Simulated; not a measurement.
A set of 12 reactions (substitution), with CCSD(T)/CBS values in kJ/mol:

```tsv
reaction	ΔE
`C[SiH]1[CH2][GeH2]1` + `NCF` → `CNCF` + `[CH2]1[SiH2][GeH2]1`	74.3
`C=CC(F)(F)Cl` + `CCN` → `C=CNCC` + `FC(F)Cl`	15.3
`CC[SiH2]F` + `Cl[SiH2][NH][GeH3]` → `CC[N]([GeH3])[SiH2]Cl` + `F[SiH3]`	68.0
`C=CS[Si](O)(O)O` + `CCN` → `C=CNCC` + `O[Si](O)(O)S`	-10.5
`C=[CH][InH][F]` + CH₃NH₂ → `C=CNC` + `[F][InH2]`	28.0
`FC(F)(F)Br` + HCl → `FC(F)(F)Cl` + HBr	-2.4
`CC[Si]N` + `[SiH3][SeH]` → `CC[Se][SiH3]` + `N[SiH]`	34.4
`[SiH3]SC[SiH2]Cl` + `O=CO` → `O=COC[SiH2]Cl` + `[SiH3]S`	43.1
`CC1(C)COC1` + `FC1BN1` → `CN1BC1F` + `CC1COC1`	23.6
`FCC(F)CC(F)F` + H–F → `FC(F)CC(F)F` + `CF`	28.7
`CNB(C)N` + `[F][Cd][SH]` → `C[S][Cd][F]` + `CNBN`	63.9
`CC(=N)C[SeH]` + NH₃ → `CC(=N)N` + `C[SeH]`	-5.7
```

Gas-phase electronic energies from the program, PBE0-D4/def2-TZVP geometries. CBS: MP2 limit from def2 TZ/QZ plus the TZ coupled-cluster correction, frozen cores. This one scheme is used for every species. DFT in def2-TZVPP. B3LYP here is the variant with VWN-RPA as its local correlation; programs differ in this. Elements past krypton have def2 core potentials. For Br, Cd, Ge, In, Se outer-core shells are correlated without core-valence functions, which leaves a few kJ/mol of doubt a bond. Scalar relativity is left out up to krypton. One conformer a species, not always the lowest.

(1) Give the mean, mean absolute and largest difference (level minus CCSD(T)/CBS, kJ/mol) for: PBE-D4, PBE0-D4, ωB97X-V, PBE, B3LYP, HF/def2-TZVPP, MP2/def2-TZVPP, SCS-MP2/def2-TZVPP, CCSD/def2-TZVPP, CCSD(T)/def2-TZVPP, HF/def2-QZVPP, MP2/def2-QZVPP, HF/CBS(def2), MP2/CBS(def2). (An estimate is asked.)

The largest T1 diagnostic in the set is 0.016, for `[F][InH2]` (customary mark 0.02).

CCSD(T)/CBS is a level of theory with its own doubt, and the functionals carry their triple-zeta basis error, so these figures describe this set and don't rank the functionals.

Results:

(1) The program gave:
| level | mean | mean absolute | largest |
| --- | --- | --- | --- |
| PBE-D4 | -6.4 | 7.1 | -22.8 |
| PBE0-D4 | -5.1 | 6.4 | -20.7 |
| ωB97X-V | -6.0 | 6.2 | -15.8 |
| PBE | -8.1 | 9.7 | -22.3 |
| B3LYP | -9.4 | 11.1 | -21.6 |
| HF/def2-TZVPP | -10.7 | 12.3 | -28.1 |
| MP2/def2-TZVPP | 0.0 | 1.8 | 4.1 |
| SCS-MP2/def2-TZVPP | -2.9 | 2.9 | -6.3 |
| CCSD/def2-TZVPP | -2.7 | 3.1 | -7.0 |
| CCSD(T)/def2-TZVPP | -2.1 | 2.3 | -5.3 |
| HF/def2-QZVPP | -10.7 | 12.3 | -28.0 |
| MP2/def2-QZVPP | 1.1 | 2.3 | 6.8 |
| HF/CBS(def2) | -10.7 | 12.3 | -28.0 |
| MP2/CBS(def2) | 2.0 | 2.9 | 9.1 |

Wall times of runs on species here (2 to 16 atoms): PBE-D4/def2-TZVPP single point (46 runs), 0.2 to 15 s each on 2 to 4 threads, plus one NVIDIA H100 GPU for 5 of the runs; wB97X-V/def2-TZVPP single point (46 runs), 0.4 to 25 s each on 2 to 4 threads, plus one NVIDIA H100 GPU for 5 of the runs; PBE0-D4/def2-TZVP relaxation (46 runs), 0.65 to 82 s each on 2 to 4 threads, plus one NVIDIA H100 GPU for 6 of the runs; PBE0-D4/def2-TZVP vibrational analysis (40 runs), 1.2 s to 9.2 min each on 2 to 4 threads, plus one NVIDIA H100 GPU for 4 of the runs. They ran on various AMD EPYC, Arm Neoverse and Intel Xeon processors (where recorded). Some hosts and some GPUs were shared, and the program was a development build.
